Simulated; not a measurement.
Bh105+, configuration [He] (the NIST ground configuration). Calculated with a radial shooting solver on a logarithmic mesh with Libxc functionals: scalar-relativistic Kohn-Sham, PBE, spin-polarised, spherical densities, finite nucleus; Fermi nuclear charge, rms radius 5.97 fm (estimated from 0.836 A^(1/3) + 0.57 fm).

Normalised radial functions P(r) = r R(r), r in bohr:

r,1s
0.0005831,3.4093
0.0006734,3.7060
0.0007777,4.0209
0.0008982,4.3534
0.001037,4.7026
0.001198,5.0670
0.001384,5.4441
0.001611,5.8520
0.00186,6.2429
0.002148,6.6318
0.002481,7.0108
0.002865,7.3705
0.003309,7.6992
0.003821,7.9836
0.004413,8.2087
0.005097,8.3581
0.005886,8.4148
0.006798,8.3625
0.007851,8.1867
0.009067,7.8771
0.01047,7.4291
0.01209,6.8467
0.01397,6.1441
0.01626,5.3001
0.01878,4.4416
0.02169,3.5713
0.02504,2.7377
0.02892,1.9860
0.0334,1.3517
0.03858,0.8547
0.04455,0.4964

1s: eigenvalue -187403 eV, 0 radial nodes, <r> = 0.0106 bohr, 90 % of the charge inside 0.0201 bohr.

The run behind this took 0.07 s of wall time on one thread (processor not recorded).
